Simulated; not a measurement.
Polarisabilities and homonuclear dispersion coefficients (atomic units). All-electron calculation, scalar-relativistic Kohn-Sham, LDA (Slater exchange, Perdew-Wang correlation), spin-polarised, spherical densities, finite nucleus; open shells are filled with parallel spins first (spin-orbit coupling, left out, can overturn this in heavy ions); Fermi nuclear charge, rms radius of each element as measured or else 0.836 A^(1/3) + 0.57 fm. Program: a radial shooting solver on a logarithmic mesh with Libxc functionals. Response by self-consistent Sternheimer equations with the Hartree and adiabatic LDA kernel, the relativistic mass of each level held fixed and spin-orbit coupling left out. For heavy and open-shell atoms this level of theory can miss by tens of per cent. "Uncoupled" leaves out the induced potential. Quadrupole and octupole values are given only where no p, d or f shell is open.

\begin{tabular}{lrrrrrrrr}
species & configuration & alpha1 (bohr^3) & alpha1, uncoupled & alpha2 (bohr^5) & alpha3 (bohr^7) & C6 & C8 & recommended alpha1 \\ \hline
Ra & [Rn] 7s2 & 218.4 & 377.9 & 6990 & 188400 & 4159 & 619100 & 246 +/- 4 \\
Ra+ & [Rn] 7s1 & 94.72 & 127.6 & 2672 & 29880 & 1057 & 103300 & - \\
Ra2+ & [Rn] & 13.76 & 23.41 & 68.04 & 654.3 & 123.3 & 3178 & - \\
Ra3+ & [Hg] 6p5 & 10.49 & 17.55 & - & - & 81.57 & - & - \\
Ra4+ & [Hg] 6p4 & 8.136 & 13.49 & - & - & 55.13 & - & - \\
Ra5+ & [Hg] 6p3 & 6.372 & 10.53 & - & - & 37.68 & - & - \\
Ra6+ & [Hg] 6p2 & 5.045 & 8.449 & - & - & 26.05 & - & - \\
\end{tabular}

Recommended values: Schwerdtfeger and Nagle, table of static dipole polarisabilities (2023 update), measured or computed.

Timing: 7 timed runs behind this took 1.6 to 2 s of wall time each (median 1.7 s), on one thread (processor not recorded).
